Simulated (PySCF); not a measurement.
Correlation energy of Sc (scandium, neutral)

[Ar] 3d2 4s1, high-spin 4F determinant (an excited configuration). Computed with PySCF 2.14 in def2-TZVPPD (6s6p4d2f1g, 67 functions), with no relativity, point nucleus. Frozen: [Ne]; 11 electrons correlated.

```csv
level,correlation energy (mhartree)
CCSD,-239.31
(T),-5.66
CCSD(T),-244.97
```

Diagnostics: T1 = 0.020, D1 = 0.0596, largest double amplitude 0.036.

Question: Is a single reference adequate?

Answer: Yes: T1 lies below 0.03 and no double amplitude reaches 0.07.

This basis was not built for core-valence correlation, so the inner-shell part is incomplete.
